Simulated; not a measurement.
The radium ion Ra+, 87 electrons, occupied as [Rn] 7s1.

Method: Dirac Kohn-Sham, HCTH/407, spin-unpolarised, spherical densities, finite nucleus; Fermi nuclear charge, rms radius 5.7211 fm; computed with a radial shooting solver on a logarithmic mesh with Libxc functionals.

Energy parts (Ry):
part                        energy
total                  -50103.7386
kinetic                 59937.2375
electron-nucleus      -128024.1192
Hartree                 18893.4245
exchange-correlation     -910.2814

Orbitals (lengths in bohr, moments of r in powers of bohr; r(max) is where P^2 peaks; r(90%) holds 90 % of the orbital's charge):
\begin{tabular}{lrrrrrr}
orbital & occ. & eigenvalue (Ry) & r(max) & r(90%) & <r^2> & small-component weight \\ \hline
1s1/2 & 2 & -7635.220 & 0.008789 & 0.0269 & 0.0002967 & 1.15e-01 \\
2s1/2 & 2 & -1403.286 & 0.05192 & 0.0954 & 0.004400 & 2.68e-02 \\
2p1/2 & 2 & -1352.595 & 0.03743 & 0.0829 & 0.003056 & 2.70e-02 \\
2p3/2 & 4 & -1126.634 & 0.04585 & 0.0957 & 0.004225 & 2.32e-02 \\
3s1/2 & 2 & -348.6146 & 0.1462 & 0.232 & 0.02844 & 9.15e-03 \\
3p1/2 & 2 & -325.3168 & 0.1356 & 0.224 & 0.02564 & 9.11e-03 \\
3p3/2 & 4 & -273.8525 & 0.1525 & 0.248 & 0.03183 & 8.00e-03 \\
3d3/2 & 4 & -235.8981 & 0.1176 & 0.222 & 0.02401 & 7.90e-03 \\
3d5/2 & 6 & -225.2044 & 0.1222 & 0.229 & 0.02567 & 7.61e-03 \\
4s1/2 & 2 & -85.93711 & 0.3265 & 0.492 & 0.1334 & 3.26e-03 \\
4p1/2 & 2 & -75.53318 & 0.3227 & 0.497 & 0.1338 & 3.16e-03 \\
4p3/2 & 4 & -62.40609 & 0.3560 & 0.547 & 0.1626 & 2.73e-03 \\
4d3/2 & 4 & -45.53047 & 0.3447 & 0.560 & 0.1642 & 2.53e-03 \\
4d5/2 & 6 & -43.08618 & 0.3544 & 0.576 & 0.1737 & 2.42e-03 \\
4f5/2 & 6 & -20.95353 & 0.3052 & 0.600 & 0.1739 & 2.08e-03 \\
4f7/2 & 8 & -20.34405 & 0.3096 & 0.608 & 0.1789 & 2.03e-03 \\
5s1/2 & 2 & -18.25523 & 0.6893 & 1.04 & 0.5985 & 9.88e-04 \\
5p1/2 & 2 & -14.36882 & 0.7132 & 1.09 & 0.6602 & 8.98e-04 \\
5p3/2 & 4 & -11.47650 & 0.7857 & 1.21 & 0.8069 & 7.57e-04 \\
5d3/2 & 4 & -5.80882 & 0.8653 & 1.43 & 1.083 & 5.72e-04 \\
5d5/2 & 6 & -5.39597 & 0.8904 & 1.48 & 1.153 & 5.41e-04 \\
6s1/2 & 2 & -3.00146 & 1.517 & 2.38 & 3.120 & 2.19e-04 \\
6p1/2 & 2 & -1.96595 & 1.682 & 2.74 & 4.051 & 1.69e-04 \\
6p3/2 & 4 & -1.54105 & 1.886 & 3.10 & 5.169 & 1.32e-04 \\
7s1/2 & 1 & -0.56670 & 3.851 & 6.38 & 21.63 & 3.21e-05 \\
\end{tabular}

The highest occupied level is 7s1/2 at -7.710 eV. The density falls to 0.001 e/bohr^3 at r = 4.76 bohr.

Run time: the run behind this needed 0.21 s of wall time on one thread (processor not recorded).
